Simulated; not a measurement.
## At(CH3)2H3 in a box, plane waves

DFT PBE, spin-orbit coupling, plane waves, PAW, molecule in a box. The geometry was relaxed with Gaussian bases (TPSS; At def2-SVP with ECP60, C def2-SVP, H def2-SVP).

```yaml
crystal:
  lattice:
    - [12.39, 0.0, 0.0]
    - [0.0, 11.29, 0.0]
    - [0.0, 0.0, 14.85]
  atoms:
    - { symbol: At, position: [0.50956174, 0.46575111, 0.49993737] }
    - { symbol: C, position: [0.4952155, 0.49327901, 0.6638734] }
    - { symbol: H, position: [0.40856659, 0.49668911, 0.68036498] }
    - { symbol: H, position: [0.53483132, 0.41726041, 0.69684512] }
    - { symbol: H, position: [0.53647619, 0.57696723, 0.68036498] }
    - { symbol: C, position: [0.4952155, 0.49327901, 0.33600202] }
    - { symbol: H, position: [0.40856659, 0.49668911, 0.31951044] }
    - { symbol: H, position: [0.53647619, 0.57696723, 0.31951044] }
    - { symbol: H, position: [0.53483132, 0.41726041, 0.3030303] }
    - { symbol: H, position: [0.63653269, 0.57013375, 0.49993737] }
    - { symbol: H, position: [0.43886844, 0.60140567, 0.49993737] }
    - { symbol: H, position: [0.36319613, 0.39858282, 0.49993737] }
basis:
  ecutwfc: 600
  ecutrho_ratio: 5
kpoints:
  mp_grid: { grid: [1, 1, 1] }
hamiltonian:
  xc: pbe
scf:
  occupations: { method: gaussian, width: 0.01 }
output:
  forces: true
  eigenvalues: true
  populations: true
  write_density: true
  write_potential: true
  elf: true
  volumetric_format: npy
magnetization:
  noncollinear: true
  spin_orbit: true
```

Command:
```sh
dft run input.yaml --threads 2 --pin off --max-ram 5120MiB --backend cpu --events-out ev --progress --plain --runs-dir out
```
It took 53 s on 2 threads of Intel(R) Xeon(R) 6975P-C (Granite Rapids), on a shared host, peak memory 4.6 GiB.

(1) How does the SCF go?

(2) Which levels lie next to the highest filled one (eV, counted from it)?

(3) What forces are left at this geometry, relaxed with Gaussian bases (eV/Å)?

The highest of the empty levels listed lie near the vacuum level and may be states of the box.

The forces come from the other functional as well as from the basis.

No frequency check is given that shows the relaxed geometry to be a minimum.

Results:

(1) 
```
SCF iter   1: F=—  HF=-18420.383766 eV  |F-HF|=—  |Δ(HF+E_count)|=         —  Δρ=2.86e-2
preconditioner: auto → Resta (q_TF=auto, 1.424 Å⁻¹)  ε∞=1.1  [insulator: Δε(μ)=2.860 eV  Ē_g=10.931 eV  σ=0.010 eV  W_gap=1.00  n_
spin=Noncollinear: Resta preconditioning applied to the charge; magnetization (m_x, m_y, m_z) channels mix plain (no charge-respon
SCF iter   2: F=—  HF=-18413.115428 eV  |F-HF|=—  |Δ(HF+E_count)|=    7.27e0  Δρ=1.26e-2
SCF iter   3: F=—  HF=-18412.355615 eV  |F-HF|=—  |Δ(HF+E_count)|=   7.60e-1  Δρ=6.51e-3
...
SCF iter   7: F=—  HF=-18412.195758 eV  |F-HF|=—  |Δ(HF+E_count)|=   2.90e-4  Δρ=8.32e-5
SCF iter   8: F=—  HF=-18412.195587 eV  |F-HF|=—  |Δ(HF+E_count)|=   1.71e-4  Δρ=2.74e-5
SCF iter   9: F=—  HF=-18412.195581 eV  |F-HF|=—  |Δ(HF+E_count)|=   6.40e-6  Δρ=7.43e-6
SCF iter  10: F=—  HF=-18412.195581 eV  |F-HF|=—  |Δ(HF+E_count)|=   7.75e-8  Δρ=1.97e-6
SCF iter  11: F=-18412.195581 eV  HF=-18412.195581 eV  |F-HF|=6.56e-9  |Δ(HF+E_count)|=   3.05e-8  Δρ=6.58e-7
```

(2) Filled: -4.66, -4.66, -4.21, -4.21, -3.95, -3.95, -0.66, -0.66, 0.00, 0.00. Empty: 1.80, 1.80, 3.27, 3.27, 3.94, 3.94, 4.45, 4.45.

(3) 
```
At   0.10 -0.18  0.00
C   -0.02  0.04  0.18
H    0.21 -0.01 -0.10
H   -0.10  0.17 -0.13
H   -0.10 -0.19 -0.10
C   -0.02  0.04 -0.18
H    0.21 -0.01  0.10
H   -0.10 -0.19  0.10
H   -0.10  0.17  0.13
H    0.09  0.12  0.00
H   -0.04  0.06  0.00
H   -0.15 -0.02  0.00
```
